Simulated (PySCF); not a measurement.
HGe, charge +1, singlet, at a GFN2-xTB geometry (a state made from the parent by changing its charge); PBE/6-31G*, IEF-PCM(2-propanol) in PySCF.

Here is a job for PySCF.
```python
from pyscf import gto, scf, dft, solvent

mol = gto.Mole()
mol.atom = '''
    Ge   -0.000000   -0.000000   -0.049411
    H     0.000000    0.000000    1.581143
'''
mol.basis = '6-31g*'
mol.charge = 1
mol.spin = 0
mol.verbose = 4
mol.build()

mf = dft.RKS(mol)
mf.xc = 'pbe'
mf = mf.PCM()
mf.with_solvent.method = 'IEF-PCM'
mf.with_solvent.eps = 19.264
mf.with_solvent.lebedev_order = 41
mf.kernel()
```

Question: Predict the main parts of the log of this PySCF run.

Answer: 
```
PySCF version 2.14.0

[INPUT] verbose = 4
[INPUT] num. atoms = 2
[INPUT] num. electrons = 32
[INPUT] charge = 1
[INPUT] spin (= nelec alpha-beta = 2S) = 0
[INPUT] symmetry False subgroup None
[INPUT] Mole.unit = angstrom
[INPUT] Symbol           X                Y                Z      unit          X                Y                Z       unit  Magmom
[INPUT]  1 Ge     0.000000000000   0.000000000000  -0.049411000000 AA    0.000000000000   0.000000000000  -0.093373257541 Bohr   0.0
[INPUT]  2 H      0.000000000000   0.000000000000   1.581143000000 AA    0.000000000000   0.000000000000   2.987927233773 Bohr   0.0

nuclear repulsion = 10.385225358645
number of shells = 14
number of NR pGTOs = 99
number of NR cGTOs = 34
basis = 6-31g*
ecp = {}

******** <class 'pyscf.solvent._attach_solvent.PCMRKS'> ********
method = PCMRKS
initial guess = minao
damping factor = 0
level_shift factor = 0
DIIS = <class 'pyscf.scf.diis.CDIIS'>
diis_start_cycle = 1
diis_space = 8
diis_damp = 0
SCF conv_tol = 1e-09
SCF conv_tol_grad = None
SCF max_cycles = 50
direct_scf = True
direct_scf_tol = 1e-13
XC library pyscf.dft.libxc version 7.1.2
    S. Lehtola, C. Steigemann, M. J. T. Oliveira, and M. A. L. Marques,  SoftwareX 7, 1–5 (2018)
XC functionals = pbe
    J. P. Perdew, K. Burke, and M. Ernzerhof,  Phys. Rev. Lett. 77, 3865 (1996)
    J. P. Perdew, K. Burke, and M. Ernzerhof,  Phys. Rev. Lett. 78, 1396 (1997)
    J. P. Perdew, K. Burke, and M. Ernzerhof,  Phys. Rev. Lett. 77, 3865 (1996)
    J. P. Perdew, K. Burke, and M. Ernzerhof,  Phys. Rev. Lett. 78, 1396 (1997)
radial grids:
    Treutler-Ahlrichs [JCP 102, 346 (1995); DOI:10.1063/1.469408] (M4) radial grids

becke partition: Becke, JCP 88, 2547 (1988); DOI:10.1063/1.454033
pruning grids: <function nwchem_prune>
grids dens level: 3
symmetrized grids: False
atomic radii adjust function: <function treutler_atomic_radii_adjust>
small_rho_cutoff = 0
******** <class 'pyscf.solvent.pcm.PCM'> (In testing) ********

WARN: PCM is an experimental feature. It is still in testing.
Features and APIs may be changed in the future.

lebedev_order = 41 (590 grids per sphere)
eps = 19.264
frozen = False
Set gradient conv threshold to 3.16228e-05
Initial guess from minao.
tot grids = 30448
PCM E_diel = -0.000132421605062415
Solvent Energy = -0.000132421605062415
init E= -2076.22824643284
  HOMO = -0.248823427872889  LUMO = -0.128469801645932  gap/eV = 3.27499
PCM E_diel = -0.103714511834472
Solvent Energy = -0.103714511834472
cycle= 1 E= -2076.70285527556  delta_E= -0.475  |g|= 0.501  |ddm|= 1.24
  HOMO = -0.346972231135789  LUMO = -0.259932937987387  gap/eV = 2.36846
PCM E_diel = -0.101038892171581
Solvent Energy = -0.101038892171581
cycle= 2 E= -2076.70348885659  delta_E= -0.000634  |g|= 0.634  |ddm|= 1.11
  HOMO = -0.328904304952575  LUMO = -0.228664957713699  gap/eV = 2.72765
PCM E_diel = -0.100649127792277
Solvent Energy = -0.100649127792277
cycle= 3 E= -2076.7410852873  delta_E= -0.0376  |g|= 0.027  |ddm|= 0.337
  HOMO = -0.32073393332269  LUMO = -0.21725399558545  gap/eV = 2.81583
PCM E_diel = -0.100808747087079
Solvent Energy = -0.100808747087079
cycle= 4 E= -2076.74140392785  delta_E= -0.000319  |g|= 0.00436  |ddm|= 0.0781
  HOMO = -0.319941284399449  LUMO = -0.217267213396317  gap/eV = 2.79390
PCM E_diel = -0.100810068562169
Solvent Energy = -0.100810068562169
cycle= 5 E= -2076.74141295807  delta_E= -9.03e-06  |g|= 0.00103  |ddm|= 0.00925
  HOMO = -0.320051520719279  LUMO = -0.21726557235766  gap/eV = 2.79695
PCM E_diel = -0.100806832932735
Solvent Energy = -0.100806832932735
cycle= 6 E= -2076.74141338822  delta_E= -4.3e-07  |g|= 0.000122  |ddm|= 0.00212
  HOMO = -0.320068133296998  LUMO = -0.217279572858047  gap/eV = 2.79702
PCM E_diel = -0.100807064697807
Solvent Energy = -0.100807064697807
cycle= 7 E= -2076.74141339353  delta_E= -5.31e-09  |g|= 6.93e-06  |ddm|= 0.000239
  HOMO = -0.320066236859853  LUMO = -0.21727920869679  gap/eV = 2.79698
PCM E_diel = -0.100807052792147
Solvent Energy = -0.100807052792147
cycle= 8 E= -2076.74141339355  delta_E= -2e-11  |g|= 4.28e-07  |ddm|= 8.46e-06
  HOMO = -0.320066235455847  LUMO = -0.217279266271432  gap/eV = 2.79698
PCM E_diel = -0.100807052265823
Solvent Energy = -0.100807052265823
Extra cycle  E= -2076.74141339355  delta_E= -1.82e-12  |g|= 3.67e-07  |ddm|= 1.02e-06
converged SCF energy = -2076.74141339355
```
